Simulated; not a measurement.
Results of a calculation; reference values are marked as such.
Excited configurations of the americium ion Am+: one electron is placed in a higher orbital outside [Rn] 5f7. The ground configuration is [Rn] 5f7 7s1. Level of theory: non-relativistic Kohn-Sham, PBE, spin-polarised, spherical densities, point nucleus; open shells are filled with parallel spins first (spin-orbit coupling, left out, can overturn this in heavy ions); relativity is left out, which matters for an element this heavy (a radial shooting solver on a logarithmic mesh with Libxc functionals). Excitation = E - E(ground); binding = E(ion) - E, where the ion is the core of charge +2; n* = 2/sqrt(2 binding) in atomic units, and the quantum defect is n - n*.

| outer orbital | excitation (eV) | binding (eV) | n* | quantum defect | eigenvalue (eV) | <r> (bohr) |
|---|---|---|---|---|---|---|
| 6d | -0.143 | 10.415 | 2.286 | 3.714 | -6.800 | 2.969 |
| 7p | 2.502 | 7.770 | 2.647 | 4.353 | -5.964 | 5.171 |
| 7d | 5.471 | 4.801 | 3.367 | 3.633 | -3.673 | 7.584 |
| 7f | 7.801 | 2.471 | 4.693 | 2.307 | -1.881 | 14.40 |

The Delta-SCF ionisation energy is 10.272 eV (NIST Atomic Spectra Database: 11.7 eV, semi-empirical). Self-interaction in the functional shifts the binding energies and quantum defects, so they are the method's values and not measured ones. Relativity is left out here, which matters for elements this heavy. Open shells are spherical and high-spin; term and fine-structure splittings are not resolved. A negative excitation energy means that this level of theory puts the configuration below the NIST ground configuration.

Run times: 6 timed runs behind this took 0.35 to 0.48 s of wall time each (median 0.38 s), on one thread (processor not recorded).
